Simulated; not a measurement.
Results of a calculation; reference values are marked as such.
Sg4+, configuration [Hg] 5f14 6p5.75 6d2.25 (fractional occupations, a model configuration).

Code: a radial shooting solver on a logarithmic mesh with Libxc functionals. Model: Dirac Kohn-Sham, PBE, spin-unpolarised, spherical densities, point nucleus; open shells fill j = l - 1/2 first.

Energy parts (eV):
| part | energy |
|---|---|
| total | -1110900.92 |
| kinetic | 1519730.22 |
| electron-nucleus | -3012401.07 |
| Hartree | 398889.00 |
| exchange-correlation | -17119.07 |

Orbitals (lengths in bohr, moments of r in powers of bohr):
orbital  occ.  eigenvalue (eV)   <1/r>      <r^2>  small-component weight
1s1/2       2        -165981.8   165.8  0.0001687                1.81e-01
2s1/2       2        -32876.69   43.44   0.002426                4.39e-02
2p1/2       2        -31802.33   43.14   0.001610                4.41e-02
2p3/2       4        -23805.83   26.91   0.002764                3.45e-02
3s1/2       2        -8689.050   15.37    0.01591                1.53e-02
3p1/2       2        -8209.364   15.21    0.01408                1.53e-02
3p3/2       4        -6299.468   10.88    0.02008                1.25e-02
3d3/2       4        -5601.327   10.78    0.01479                1.24e-02
3d5/2       6        -5254.611   10.07    0.01634                1.17e-02
4s1/2       2        -2425.899   6.554    0.07199                5.86e-03
4p1/2       2        -2202.928   6.416    0.07066                5.75e-03
4p3/2       4        -1671.077   4.943    0.09545                4.66e-03
4d3/2       4        -1337.400   4.774    0.09165                4.44e-03
4d5/2       6        -1247.137   4.521    0.09890                4.20e-03
4f5/2       6        -807.8451   4.297    0.08678                3.85e-03
4f7/2       8        -781.9465   4.203    0.09004                3.76e-03
5s1/2       2        -618.9394   2.998     0.2859                2.13e-03
5p1/2       2        -524.2779   2.875     0.3016                2.01e-03
5p3/2       4        -379.3516   2.304     0.4068                1.58e-03
5d3/2       4        -245.3768   2.091     0.4751                1.35e-03
5d5/2       6        -224.4093   1.987     0.5155                1.26e-03
5f5/2       6         -71.9674   1.546     0.8496                8.05e-04
5f7/2       8         -68.2463   1.503     0.8969                7.69e-04
6s1/2       2        -131.1359   1.278      1.293                5.62e-04
6p1/2       2        -100.5638   1.156      1.540                4.71e-04
6p3/2    3.75         -74.6749  0.9200      2.223                3.25e-04
6d3/2    2.25         -41.3321  0.6900      3.824                1.84e-04
6d5/2       0         -39.2069  0.6544      4.198                1.67e-04

The highest occupied level is 6d3/2 at -41.332 eV. The density falls to 0.001 e/bohr^3 at r = 3.36 bohr.

The calculation behind this took 0.37 s of wall time on one thread (processor not recorded).
